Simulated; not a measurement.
`C[SiH2]Br` + `C=N` → `C=N[SiH2]Br` + CH₄ at 298.15 K and 1 bar (ligand exchange at the Si–C bond).

Computed with an electronic-structure code on PBE0-D4/def2-TZVP structures; ΔE is electronic, products minus reactants. CCSD(T)/CBS adds triple-zeta CCSD(T) − MP2 to the extrapolated MP2 energy (def2 sets, frozen cores). This one scheme is used for every species. For Br outer-core shells are correlated without core-valence functions, which leaves a few kJ/mol of doubt a bond. Scalar relativity is left out up to krypton. Each species was taken in one conformer, which may not be the lowest.

```json
{"species": "`C[SiH2]Br`", "CCSD(T)/CBS energy (Eh)": "-2903.51417", "H − E (kJ/mol)": "159.8", "S (J/(mol·K))": "309.7"}
{"species": "`C=N`", "CCSD(T)/CBS energy (Eh)": "-94.52360", "H − E (kJ/mol)": "115.3", "S (J/(mol·K))": "227.0"}
{"species": "`C=N[SiH2]Br`", "CCSD(T)/CBS energy (Eh)": "-2957.59030", "H − E (kJ/mol)": "146.1", "S (J/(mol·K))": "327.9"}
{"species": "CH₄", "CCSD(T)/CBS energy (Eh)": "-40.46206", "H − E (kJ/mol)": "127.4", "S (J/(mol·K))": "186.2"}
```

H − E and S are ideal-gas, rigid-rotor, harmonic terms from PBE0-D4/def2-TZVP, for one conformer and one mirror image of each species. 1 Eh = 2625.50 kJ/mol, R = 8.31446 J/(mol·K).

Question: By hand: ΔE, ΔH, ΔS and ΔG.

Answer: ΔE = (-2957.59030) + (-40.46206) − (-2903.51417) − (-94.52360) = -0.01459 Eh = -38.3 kJ/mol. Δ(H − E) = 146.1 + 127.4 − 159.8 − 115.3 = -1.6, so ΔH = -39.9 kJ/mol. ΔS = 327.9 + 186.2 − 309.7 − 227.0 = -22.6 J/(mol·K). ΔG = -39.9 − 298.15 × (-22.6)/1000 = -33.2 kJ/mol.

Question: By hand: the equilibrium constant, and the temperature at which ΔG would vanish if ΔH and ΔS stayed fixed.

Answer: log₁₀ K = −ΔG/(RT ln 10) = 5.8. ΔG = 0 at ΔH/ΔS = 1765 K.

ΔH outweighs TΔS. A doubt of 5 kJ/mol in ΔE shifts log₁₀ K by 0.9 here. Other conformers and mirror images would add mixing entropy, several J/(mol·K) or more a flexible species. These are equilibria of isolated gas molecules and say nothing of rates. Largest T1 diagnostic: 0.012 (customary marks: 0.02 for closed shells, 0.045 for open ones).

Wall times of runs on species here (5 to 8 atoms): PBE0-D4/def2-TZVP relaxation (4 runs), 0.85 to 18 s each; PBE0-D4/def2-TZVP vibrational analysis (4 runs), 1.7 to 72 s each. They ran on 2 to 4 threads of Arm Neoverse V2 (where recorded). Some hosts were shared with other jobs. The program was a development build.
